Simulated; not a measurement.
W IV, 71 electrons, occupied as [Xe] 4f14 5d3 (the NIST ground configuration).

Method: scalar-relativistic Kohn-Sham, LDA (Slater exchange, Perdew-Wang correlation), spin-unpolarised, spherical densities, finite nucleus; Fermi nuclear charge, rms radius 5.3658 fm; computed with a radial shooting solver on a logarithmic mesh with Libxc functionals.

Energy parts (Ry):
part                       energy
total                 -32257.4230
kinetic                35521.2051
electron-nucleus      -79610.3987
Hartree                12456.6184
exchange-correlation    -624.8478

Orbitals (lengths in bohr, moments of r in powers of bohr; r(max) is where P^2 peaks; r(90%) holds 90 % of the orbital's charge):
orbital,occ.,eigenvalue (Ry),r(90%),r(max)
1s,2,-5103.817,0.0334,0.01147
2s,2,-882.8414,0.120,0.06573
2p,6,-772.8907,0.113,0.05389
3s,2,-204.9422,0.295,0.1854
3p,6,-172.3665,0.301,0.1835
3d,10,-134.7625,0.283,0.1493
4s,2,-43.93188,0.646,0.4208
4p,6,-33.23683,0.695,0.4413
4d,10,-19.66076,0.767,0.4522
4f,14,-4.60561,1.01,0.4278
5s,2,-7.95774,1.53,0.9608
5p,6,-5.30096,1.80,1.088
5d,3,-2.31065,2.66,1.438

The highest occupied level is 5d at -31.438 eV. Summed over all electrons, <r^2> = 35.90 bohr^2, which gives a Langevin (diamagnetic) susceptibility term of -28.4 x 10^-6 cm^3/mol. The density falls to 0.001 e/bohr^3 at r = 3.42 bohr. The electron density at the nucleus is 1.51e+06 e/bohr^3 (large components only).

Run time: the run behind this needed 0.16 s of wall time on one thread (processor not recorded).
